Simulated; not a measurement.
Reactions of C$_{3}$H$_{11}$NSi (`C[Si](C)(C)N`).

Isolated molecules relaxed with PBE0-D4/def2-TZVP; ΔE leaves out vibrations. CCSD(T)/CBS is the MP2 limit (def2-TZVPP, def2-QZVPP) plus CCSD(T) − MP2 in def2-TZVPP, frozen cores. This one scheme is used for every species. Functionals use def2-TZVPP. For Br, Ga, Ge outer-core shells are correlated without core-valence functions, which leaves a few kJ/mol of doubt a bond. Scalar relativity is left out up to krypton. One conformer a species, not always the lowest.

```csv
reaction,B2PLYP (kJ/mol),MP2/CBS(def2) (kJ/mol),HF/CBS(def2) (kJ/mol),CCSD/CBS(def2) (kJ/mol)
`C[Si](C)(C)N` + `[CH3][GaH][NH2]` → `C[Si](C)(N)N` + `[CH3][GaH][CH3]`,3,4,-3,3
`C[Si](C)(C)N` + `C[Si](F)(F)CO` → `C[Si](C)(C)C[Si](C)(F)F` + `NO`,163,164,180,161
`C[Si](C)(C)N` + `NC(F)S` → `C[Si](C)(N)N` + `CC(F)S`,-81,-87,-88,-86
`C[Si](C)(C)N` + `C[O][Zn][CH3]` → `[CH3][Zn][O][Si](C)(C)C` + CH₃NH₂,-95,-100,-103,-100
`C[Si](C)(C)N` + `FBOCS` → `C[Si](C)(N)S` + `CCOBF`,-87,-91,-94,-89
`C[Si](C)(C)N` + H₂O → `C[Si](C)(C)O` + NH₃,-53,-46,-57,-48
`C[Si](C)(C)N` + `F[Si](F)(Cl)Br` → `C[Si](C)(N)F` + `C[Si](F)(Cl)Br`,-43,-41,-43,-41
`C[Si](C)(C)N` + `[F][Al]([F])[CH]1CC1` → `C[Si](C)(C)[Al]([F])[F]` + `NC1CC1`,124,137,129,127
`C[Si](C)(C)N` + `OBCF` → `C[Si](C)(N)F` + `CCBO`,-215,-225,-219,-218
`C[Si](C)(C)N` + `[F][Ge][SH]` → `C[Si](C)(N)S` + `[CH3][Ge][F]`,51,44,43,43
```

(1) Give the CCSD(T)/CBS values in the same order. (An estimate is asked.)

Largest T1 diagnostic: 0.015, for `C[O][Zn][CH3]`.

## Answers

(1) Computed: 4, 157, -85, -99, -88, -47, -40, 126, -217, 45 kJ/mol.

Wall times of runs on species here (3 to 23 atoms): PBE0-D4/def2-TZVPP single point (28 runs), 0.2 to 9 s each on 2 to 8 threads, plus one NVIDIA H100 GPU for 3 of the runs; PBE0-D4/def2-TZVP vibrational analysis (24 runs), 0.8 s to 5.4 min each on 2 to 8 threads, plus one NVIDIA H100 GPU for 3 of the runs. They ran on various AMD EPYC, Arm Neoverse and Intel Xeon processors (where recorded). Some hosts and some GPUs were shared, and the program was a development build.
